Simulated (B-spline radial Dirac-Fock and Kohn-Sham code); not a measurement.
# Form factor and incoherent scattering function of Ac¹⁸⁺

System: actinium as Ac¹⁸⁺, [Xe] 4f14 5d3.

The run's input, task.json:

```json
{"items": [{
  "Z": 89,
  "q": 18,
  "cfg": [[1, 0, 2], [2, 0, 2], [2, 1, 6], [3, 0, 2], [3, 1, 6], [3, 2, 10], [4, 0, 2], [4, 1, 6], [4, 2, 10], [4, 3, 14], [5, 0, 2], [5, 1, 6], [5, 2, 3]],
  "A": 227,
  "rrms": 5.6697,
  "do": ["scatter"],
  "s": [0.0, 0.04, 0.05, 0.06, 0.08, 0.1, 0.13, 0.16, 0.2, 0.25, 0.31, 0.39, 0.48, 0.6, 0.76, 0.95, 1.19, 1.48, 1.86, 2.33, 2.91, 3.64, 4.56],
  "pz": [0, 0.1, 0.2, 0.3, 0.4, 0.5, 0.6, 0.8, 1.0, 1.2, 1.4, 1.6, 1.8, 2.0, 2.5, 3.0, 4.0, 5.0, 7.0, 10.0, 15.0, 20.0, 30.0, 40.0, 60.0, 100.0],
  "hv_scatter": [1000, 2000, 8047.8, 17479.3, 30000, 100000, 200000, 500000]
}]}
```

Launch: `python xray_run.py task.json out`

The computed values come from a radial finite-basis atomic code: Dirac-Fock densities. f₀ is the Fourier transform of the spherical electron density, S the Waller-Hartree incoherent function, and s = sin θ/λ. The electron scattering factor follows from the Mott-Bethe formula f_e = 0.023934 Å⁻¹·(Z − f₀)/s².

```csv
s (Å⁻¹),f₀,S,f_e (Å)
0,71.000,0.000,–
0.04,70.849,0.130,271.521
0.05,70.764,0.203,174.586
0.06,70.660,0.292,121.928
0.08,70.399,0.514,69.563
0.1,70.065,0.796,45.318
0.13,69.436,1.320,27.707
0.16,68.659,1.953,19.018
0.2,67.414,2.940,12.916
0.25,65.565,4.345,8.974
0.31,63.005,6.189,6.474
0.39,59.213,8.750,4.687
0.48,54.733,11.613,3.560
0.6,48.910,15.283,2.665
0.76,42.042,19.843,1.946
0.95,35.456,24.583,1.420
1.19,29.037,29.460,1.013
1.48,23.223,34.342,0.719
1.86,18.145,39.875,0.490
2.33,14.695,45.682,0.328
2.91,12.140,51.131,0.217
3.64,9.392,55.674,0.144
4.56,6.778,59.402,0.095
```

f₀ starts at the number of electrons, 71, and has fallen to half at s ≈ 0.95 Å⁻¹. The sum of ⟨r²⟩ over the electrons is 12.86 bohr². For an ion f_e diverges as s goes to zero, because of the net charge.
